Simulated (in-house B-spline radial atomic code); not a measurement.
Successive ionisation energies of californium; each step leads to the configuration of the next row (after the last: [Ar] 3d3/2(2)). Dirac energy differences include first-order Breit, QED and recoil terms. NIST's values go from ground level to ground level; the uncertainty of those that are theory runs from under 0.1 % in few-electron ions to several per cent in heavy many-electron ones. Computed with a radial B-spline atomic code at the basis-set limit: Dirac-Hartree-Fock, jj configuration that fills j = l - 1/2 first, finite nuclei.

A number in brackets counts the electrons of a j subshell.

| ion | configuration | ionisation energy (eV) | tabulated value (eV) | computed minus tabulated (eV) | highest orbital | largest mean radius (bohr) |
| --- | --- | --- | --- | --- | --- | --- |
| Cf69+ | [Ar] 3d10 4s1 | 5525.1 | 5520 | 5 | 4s1/2 | 0.25845 |
| Cf70+ | [Ar] 3d10 | 8725.8 | 8730 | -4 | 3d5/2 | 0.1402 |
| Cf71+ | [Ar] 3d3/2(4) 3d5/2(5) | 8910.0 | 8900 | 10 | 3d5/2 | 0.13963 |
| Cf72+ | [Ar] 3d3/2(4) 3d5/2(4) | 9095.8 | 9090 | 6 | 3d5/2 | 0.13905 |
| Cf73+ | [Ar] 3d3/2(4) 3d5/2(3) | ? | ? | ? | ? | ? |
| Cf74+ | [Ar] 3d3/2(4) 3d5/2(2) | ? | ? | ? | ? | ? |
| Cf75+ | [Ar] 3d3/2(4) 3d5/2(1) | 9662.5 | 9660 | 2 | 3d5/2 | 0.13735 |
| Cf76+ | [Ar] 3d3/2(4) | 10136.4 | 10140 | -4 | 3d3/2 | 0.13679 |
| Cf77+ | [Ar] 3d3/2(3) | 10337.1 | 10330 | 7 | 3d3/2 | 0.13617 |

(1) Fill in the row of Cf73+.

(2) Fill in the row of Cf74+.

(3) Where is the largest jump?

Answers

(1) ionisation energy (eV): 9283.1; tabulated value (eV): 9290; computed minus tabulated (eV): -7; highest orbital: 3d5/2; largest mean radius (bohr): 0.13848.

(2) ionisation energy (eV): 9472.0; tabulated value (eV): 9480; computed minus tabulated (eV): -8; highest orbital: 3d5/2; largest mean radius (bohr): 0.13791.

(3) From Cf69+ to Cf70+, by a factor of 1.58 (5525.1 to 8725.8 eV); the highest orbital goes from 4s1/2 to 3d5/2.

Run times: 10 timed runs behind this took 0.23 to 0.42 s of wall time each (median 0.29 s), on one thread (processor not recorded).
